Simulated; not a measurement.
Isolated molecules relaxed with PBE0-D4/def2-TZVP; ΔE leaves out vibrations. CCSD(T)/CBS is the MP2 limit (def2-TZVPP, def2-QZVPP) plus CCSD(T) − MP2 in def2-TZVPP, frozen cores. DFT in def2-TZVPP. B3LYP here is the variant with VWN-RPA as its local correlation; programs differ in this. HSE06 is defined as in plane-wave codes. Scalar relativity is left out up to krypton. One conformer a species, not always the lowest.

Consider the isomerisation: `CO[BH][ZnH]` → `C[BH][Zn][OH]`.

`CO[BH][ZnH]`:

Cartesian coordinates in Å:
```
C -0.107 1.157 1.179
O -0.165 -0.111 0.550
B 0.146 -0.291 -0.748
Zn 0.011 -2.223 -1.535
H -1.098 1.407 1.561
H 0.590 1.102 2.018
H 0.223 1.926 0.475
H 0.486 0.696 -1.367
H -0.086 -3.663 -2.133
```

`C[BH][Zn][OH]`:

```xyz
9

C     0.339   -1.005   -1.304
B     0.681    0.151   -0.326
Zn   -0.477    0.728    1.262
O    -1.556    1.142    2.627
H     1.209   -1.484   -1.761
H    -0.368   -1.759   -0.958
H    -0.163   -0.469   -2.132
H     1.668    0.794   -0.572
H    -1.332    1.902    3.164
```

```csv
level,ΔE (kJ/mol),difference from CCSD(T)/CBS
LDA (SPW92),-7.0,15.4
PBE0-D4,-11.7,10.7
B3LYP-D4,-8.1,14.3
B2PLYP,-14.5,7.9
PBE-QIDH,-16.1,6.3
PBE0,-12.4,10.0
r2SCAN0,-16.2,6.2
HSE06,-12.3,10.1
BHLYP,-6.5,15.9
RPA@PBE/def2-TZVPP,-0.6,21.8
MP2/def2-SVP,11.9,34.3
CCSD(T)/def2-SVP,22.8,45.2
HF/def2-TZVPP,0.9,23.3
MP2/def2-TZVPP,-23.7,-1.3
SCS-MP2/def2-TZVPP,-15.9,6.5
SCS-MP2/def2-QZVPP,-22.8,-0.4
CCSD(T)/CBS,-22.4,0
```

(1) What do rigid-rotor, harmonic-oscillator terms from PBE0-D4/def2-TZVP frequencies (298.15 K, 1 bar) make of the CCSD(T)/CBS value? (Best estimate.)

Largest T1 diagnostic among the species: 0.016.

Answers

(1) The calculation gave: ΔZPE = -1.4 kJ/mol, ΔH = -21.3 kJ/mol, ΔS = 20 J/(mol·K), ΔG = -27.1 kJ/mol.

From BLYP to BHLYP (50 % exact exchange), in def2-TZVPP and without D4, ΔE moves by +5.3 kJ/mol. At CCSD(T), def2-SVP lies +45.2 kJ/mol from the extrapolated value and def2-TZVPP +10.7 kJ/mol.

CCSD(T)/CBS has its own doubt, a few kJ/mol, so smaller differences from it don't rank the levels.

Wall times of runs on species here (9 atoms): PBE0-D4/def2-TZVPP single point (2 runs), 1.6 to 2.1 s each; B3LYP-D4/def2-TZVPP single point (2 runs), 2.5 to 3.4 s each; PBE0-D4/def2-TZVP relaxation (2 runs), 25 to 32 s each; PBE0-D4/def2-TZVP vibrational analysis (2 runs), 66 to 85 s each. They ran on 4 threads of Arm Neoverse V2 or Intel Xeon Platinum 8488C. The hosts were shared, so the times are rough. The program was a development build.
